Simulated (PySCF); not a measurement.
Al2F4H2O2, neutral, multiplicity 1. Atoms are numbered in the order given.

```xyz
10

Al     0.0000     0.0000     1.3998
Al     0.0000     0.0000    -1.3998
O     -1.1906     0.0000     0.0000
H     -2.1532     0.0000     0.0000
F      0.0000     1.4193     2.2597
F      0.0000    -1.4193     2.2597
O      1.1906     0.0000     0.0000
H      2.1532     0.0000     0.0000
F      0.0000     1.4193    -2.2597
F      0.0000    -1.4193    -2.2597
```
Charge 0, spin multiplicity 1.

Coordinates come from a B3LYP-D3(BJ)/def2-SVP optimisation. A frequency run showed that this geometry is not a minimum. The isomer is the one that the SMILES or the coordinates give; other isomers of the formula were not compared. Other conformers were not sampled.

Level of theory: IEF-PCM-PBE0/def2-SVP (PySCF).

The values are the electrostatic part of the solvation free energy, E(continuum) − E(gas) at the gas-phase geometry, in a cavity of scaled van der Waals radii (PySCF's table); cavitation and dispersion terms are not included. A continuum can't describe solvent molecules that bind to the metal. In vacuum the orbital gap is 9.99 eV. The dipole moment in vacuum is 0.00 D.

```
solvent      ε  ΔG(elec) (kcal/mol)  dipole (D)  gap (eV)
-------  -----  -------------------  ----------  --------
water    78.36                -20.0        0.00     10.16
benzene   2.27                 -9.3        0.00     10.18
ethanol  24.85                -19.2        0.00     10.16
```
